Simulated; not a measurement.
Trial structure: C2H11NSi2 (intended: SMILES C[C@H](N)[SiH2][SiH3]), H14 moved onto C1.

```xyz
16

C     -1.6844     0.7963     0.5303
C     -0.3987     0.5170    -0.2449
N     -0.7185     0.1498    -1.6243
Si     0.6020    -0.8356     0.6091
Si     2.5767    -1.0877    -0.4046
H     -2.3198    -0.1143     0.5767
H     -1.4463     1.1259     1.5643
H     -2.2572     1.6055     0.0296
H      0.2153     1.4438    -0.2504
H     -1.1815    -0.7886    -1.6362
H      0.1725     0.0681    -2.1656
H     -0.1417    -2.1032     0.5629
H      0.8313    -0.4572     2.0112
H     -0.9115     1.6068     0.5220
H      3.3585    -2.1167     0.2966
H      3.3034     0.1901    -0.3764
```
Charge 0, spin multiplicity 1.

Problem. Where does a relaxation with PBE0/def2-TZVP, restricted take it?

Solution. After 89 energy evaluations the energy has fallen by 132.7 kcal/mol and it ends as a complex of CH7NSi2 + CH4 (closest contact N3···H14 2.7 Å), SMILES C.NC1[SiH2][SiH2]1. Against the start: No longer counted as bonds: C1–C2 (1.53 → 4.13 Å). Newly counted as bonds: C2–Si5 (3.38 → 1.92 Å). The end point (C1): very flat minimum (lowest mode 6i cm⁻¹; its symmetry is not resolved).

Final geometry:
```xyz
16

C     -2.6582     1.6873     0.7484
C      0.8357    -0.2113    -0.3636
N     -0.2440    -0.3306    -1.3191
Si     1.2152    -1.5010     0.9764
Si     2.6846    -0.7113    -0.5444
H     -3.4829     1.1055     1.1609
H     -2.0306     2.0471     1.5644
H     -3.0595     2.5406     0.2010
H      0.8195     0.7634     0.1401
H     -0.4508    -1.2987    -1.5233
H     -0.0131     0.1186    -2.1971
H      0.6803    -2.8536     0.6771
H      1.0459    -1.1203     2.3992
H     -2.0685     1.0625     0.0757
H      3.0088    -1.6305    -1.6643
H      3.7177     0.3321    -0.3311
```

Another start of this set ends 29.5 kcal/mol lower at this level (the intended structure, SMILES C[C@H](N)[SiH2][SiH3]; C1). Distances between the pieces and their soft modes are only loosely converged. Bonds are judged by distance (1.2 times the sum of covalent radii, 1.32 for bridging hydrogen, 1.5 where pieces are held stiffly; atoms across a flat four-ring of two O, N, S or halogen bridges, and doubly bridged s-block atoms, are not joined).
